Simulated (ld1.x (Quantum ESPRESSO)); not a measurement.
Building the PAW potential for titanium (PBE, scalar-relativistic).

- Element: Ti (Z = 22)
- Generator: ld1.x (Quantum ESPRESSO) 7.5
- Type: PAW
- Functional: PBE
- Relativity: scalar-relativistic
- Frozen core: [Ne]
- Valence charge: 12
- Reference configuration: 3s2 3p6 3d2 4s2 4p0
- Partial waves: 3s (bound): rcut 1.35, rcutus 1.40 bohr; 4s (bound): rcut 1.35, rcutus 1.40 bohr; 3p (bound): rcut 1.60, rcutus 2.00 bohr; 4p (bound, empty): rcut 1.60, rcutus 2.00 bohr; 3d (bound): rcut 1.25, rcutus 1.35 bohr; 3d channel at 0.85 Ry: rcut 1.25, rcutus 1.35 bohr
- Local potential: all-electron potential smoothed inside 1.90 bohr (lloc = -1)
- Core correction: Bessel-smoothed model core inside 0.75 bohr
- Augmentation charge: BG, radius 1.40 bohr

All-electron outer shells of the reference configuration (PBE, scalar-relativistic, ld1.x):

```json
{"shell": "2s", "level (eV)": "-536.94", "outermost node (bohr)": "0.09", "outermost maximum (bohr)": "0.27"}
{"shell": "2p", "level (eV)": "-444.26", "outermost node (bohr)": "–", "outermost maximum (bohr)": "0.22"}
{"shell": "3s", "level (eV)": "-62.63", "outermost node (bohr)": "0.40", "outermost maximum (bohr)": "0.87"}
{"shell": "3p", "level (eV)": "-38.86", "outermost node (bohr)": "0.37", "outermost maximum (bohr)": "0.90"}
{"shell": "4s", "level (eV)": "-4.47", "outermost node (bohr)": "1.24", "outermost maximum (bohr)": "2.92"}
{"shell": "3d", "level (eV)": "-4.26", "outermost node (bohr)": "–", "outermost maximum (bohr)": "0.98"}
{"shell": "4p", "level (eV)": "-1.47", "outermost node (bohr)": "1.39", "outermost maximum (bohr)": "3.80"}
```

Q: Estimate the cutoffs (Ry, on a coarse ladder) from which the occupation-weighted sum of valence levels, in a spherical-Bessel basis at the reference potential, stays within 10 and 1 mRy of its value at 400 Ry.

A: 50 Ry and 80 Ry.

Q: What does a ghost test show?

A: No extra level below or beside the all-electron valence levels (s, p, d, f tested).

Q: Is the overlap operator S = 1 + Σ q|β⟩⟨β| positive definite (Bessel basis up to 400 Ry)?

A: Yes: its lowest eigenvalue is 0.11 (p channel).

Q: Which valence shell sets the plane-wave cutoff?

A: 3d: its level needs 55 Ry to come within 1 mRy, against 30 Ry for 4s.

Its largest configuration-test error is +6.4 meV (3s2 3p6 3d2 4s0 4p0). Test run stopped at test 3 of 7 (negative rho).

Timing: the calculation behind this took 3.1 s of wall time on one thread (processor not recorded).
